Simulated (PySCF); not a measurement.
H6OSi2, charge -1, doublet, at a GFN2-xTB geometry (a state made from the parent by changing its charge; the spin is typed, not shown lowest) (in this run its highest filled SCF level lies above zero, so its values depend strongly on the basis, on diffuse functions most of all). Base run: B3LYP/STO-3G in PySCF.

Geometry (Å):
```xyz
9

Si     1.7389    -0.3329     0.0966
O     -0.0755     0.0252    -0.0114
Si    -1.6181     0.3057    -0.0871
H      1.7803    -0.8302    -1.2895
H      2.0567     1.0775     0.3794
H      1.5448    -1.2786     1.2095
H     -2.3650    -0.4556     0.9477
H     -2.1810    -0.0785    -1.4074
H     -1.9243     1.7448     0.1193
```
Charge -1, spin multiplicity 2.
Orbitals are unrestricted.
All else is at PySCF's defaults.
Base energy -649.78764 Eh.

Each row names what was changed in the base input (with any setting that the change needs).

```json
[
 {"change": "base", "ΔE vs base (kcal/mol)": "0.000", "<S^2>": "0.750", "SCF cycles": "10", "outcome": "converged"},
 {"change": "charge = -2; multiplicity = 1", "ΔE vs base (kcal/mol)": "346.7", "<S^2>": "0.000", "SCF cycles": "12", "outcome": "converged"},
 {"change": "charge = 0; multiplicity = 3; reference = restricted open-shell", "ΔE vs base (kcal/mol)": "-21.41", "<S^2>": "2.000", "SCF cycles": "34", "outcome": "converged"},
 {"change": "charge = -1; multiplicity = 6; reference = restricted open-shell", "ΔE vs base (kcal/mol)": "-", "<S^2>": "-", "SCF cycles": "50", "outcome": "not converged"},
 {"change": "charge = 0; multiplicity = 1", "ΔE vs base (kcal/mol)": "-136.7", "<S^2>": "0.000", "SCF cycles": "9", "outcome": "converged"},
 {"change": "charge = -1; multiplicity = 6", "ΔE vs base (kcal/mol)": "451.1", "<S^2>": "8.767", "SCF cycles": "17", "outcome": "converged"},
 {"change": "charge = 1; multiplicity = 2", "ΔE vs base (kcal/mol)": "[?]", "<S^2>": "[?]", "SCF cycles": "26", "outcome": "converged"},
 {"change": "reference = restricted open-shell", "ΔE vs base (kcal/mol)": "0.060", "<S^2>": "0.750", "SCF cycles": "11", "outcome": "converged"},
 {"change": "charge = 0; multiplicity = 3", "ΔE vs base (kcal/mol)": "-21.94", "<S^2>": "2.003", "SCF cycles": "15", "outcome": "converged"},
 {"change": "charge = 1; multiplicity = 2; reference = restricted open-shell", "ΔE vs base (kcal/mol)": "-6.60", "<S^2>": "0.750", "SCF cycles": "25", "outcome": "converged"},
 {"change": "charge = -1; multiplicity = 4", "ΔE vs base (kcal/mol)": "184.3", "<S^2>": "3.754", "SCF cycles": "17", "outcome": "converged"}
]
```

Question: Some entries are withheld; supply them.

Answer: 
- charge = 1; multiplicity = 2, ΔE vs base (kcal/mol): -7.33
- charge = 1; multiplicity = 2, <S^2>: 0.755

Open shells are given as the SCF converged; they aren't shown to be the lowest states, and a large step between rows can be another state.

All states are at the same geometry, so the differences are vertical. Another spin state of an ion may lie lower. Anions depend strongly on diffuse functions, and one that lies above the neutral species isn't bound at this level. A row whose <S^2> is well above S(S+1) is a mixture of spin states.
